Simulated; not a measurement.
Results of a calculation; reference values are marked as such.
Species: Db I. Configuration: [Rn] 5f14 6d3 7s2 (the NIST ground configuration).

Code: a radial shooting solver on a logarithmic mesh with Libxc functionals. Model: scalar-relativistic Kohn-Sham, r2SCAN, spin-polarised, spherical densities, finite nucleus; open shells are filled with parallel spins first (spin-orbit coupling, left out, can overturn this in heavy ions); meta-GGA in the generalised Kohn-Sham scheme; Fermi nuclear charge, rms radius 5.96 fm (estimated from 0.836 A^(1/3) + 0.57 fm); hard spherical wall at 3 bohr.

Energy parts (eV):
part                       energy
total                 -1073490.79
kinetic                1351742.94
electron-nucleus      -2801535.10
Hartree                 392753.87
exchange-correlation    -16452.49

Orbitals (lengths in bohr, moments of r in powers of bohr; <r^-3> diverges for s and p1/2):
| orbital | occ. | eigenvalue (eV) | <r^-3> |
|---|---|---|---|
| 1s up | 1 | -161772.4 | - |
| 1s down | 1 | -161772.4 | - |
| 2s up | 1 | -31951.25 | - |
| 2s down | 1 | -31951.10 | - |
| 2p up | 3 | -25033.38 | 85420 |
| 2p down | 3 | -25033.25 | 85420 |
| 3s up | 1 | -8400.183 | - |
| 3s down | 1 | -8400.181 | - |
| 3p up | 3 | -6529.575 | 21900 |
| 3p down | 3 | -6529.568 | 21900 |
| 3d up | 5 | -5229.411 | 2101 |
| 3d down | 5 | -5229.339 | 2101 |
| 4s up | 1 | -2297.150 | - |
| 4s down | 1 | -2297.066 | - |
| 4p up | 3 | -1688.565 | 6171 |
| 4p down | 3 | -1688.508 | 6170 |
| 4d up | 5 | -1190.671 | 553.6 |
| 4d down | 5 | -1190.587 | 553.5 |
| 4f up | 7 | -704.5544 | 128.7 |
| 4f down | 7 | -704.4686 | 128.7 |
| 5s up | 1 | -535.5881 | - |
| 5s down | 1 | -535.2987 | - |
| 5p up | 3 | -338.8670 | 1638 |
| 5p down | 3 | -338.6472 | 1636 |
| 5d up | 5 | -163.7350 | 126.3 |
| 5d down | 5 | -163.5698 | 126.2 |
| 5f up | 7 | -3.8741 | 17.54 |
| 5f down | 7 | -3.3091 | 17.82 |
| 6s up | 1 | -66.3132 | - |
| 6s down | 1 | -65.1731 | - |
| 6p up | 3 | -20.6750 | 251.3 |
| 6p down | 3 | -18.3917 | 261.7 |
| 6d up | 3 | 18.3703 | 14.93 |
| 6d down | 0 | 21.2112 | 15.19 |
| 6f up | 0 | 58.0457 | 5.120 |
| 6f down | 0 | 60.5232 | 4.881 |
| 7s up | 1 | 26.0313 | - |
| 7s down | 1 | 28.2614 | - |
| 7p up | 0 | 53.2841 | 228.5 |
| 7p down | 0 | 54.7959 | 224.1 |
| 7d up | 0 | 92.7579 | 28.02 |
| 7d down | 0 | 94.2452 | 28.37 |

The highest occupied level is 7s down at 28.261 eV. The configuration is held as typed, so some empty levels lie below it. The density falls to 0.001 e/bohr^3 at r = 2.90 bohr. The pressure on the wall is 1360 GPa. The spin density at the nucleus is -43.4 e/bohr^3 (1s 0.1, 2s -9.1, 3s 5.2, 4s 9.8, 5s 1.8, 6s -157.9, 7s 106.7). Spin moment in Bohr magnetons: 3. Summed over all electrons, <r^2> = 58.37 bohr^2, which gives a Langevin (diamagnetic) susceptibility term of -46.2 x 10^-6 cm^3/mol. The electron density at the nucleus is 2.136e+07 e/bohr^3 (large components only).

Time and hardware: the run behind this needed 0.41 s of wall time on one thread (processor not recorded).
